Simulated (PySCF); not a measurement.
Ligand exchange on a metal centre used in film growth or etching (Hf CH3-Br). Isolated molecules, 0 K electronic values unless said otherwise. One relaxed conformer stands for each flexible species; it need not be the lowest.

Computed with PySCF with TPSSh-D3(BJ)/def2-TZVP // r2SCAN-D4/def2-SVP. All candidates: neutral, multiplicity 1. 

```
Quantity          Value
-------------  --------
HOMO–LUMO gap   5.44 eV
HOMO           -7.88 eV
LUMO           -2.44 eV
```

Problem. Which member has these values?
(A) [Hf(CH3)4]
(B) [Hf(CH3)(Br)3]
(C) [Hf(Br)4]
(D) [Hf(CH3)2(Br)2]

Solution. B, [Hf(CH3)(Br)3]. The others give [Hf(Br)4]: 5.44 eV, -8.27 eV, -2.83 eV; [Hf(CH3)2(Br)2]: 5.41 eV, -7.45 eV, -2.04 eV; [Hf(CH3)4]: 5.83 eV, -6.69 eV, -0.86 eV
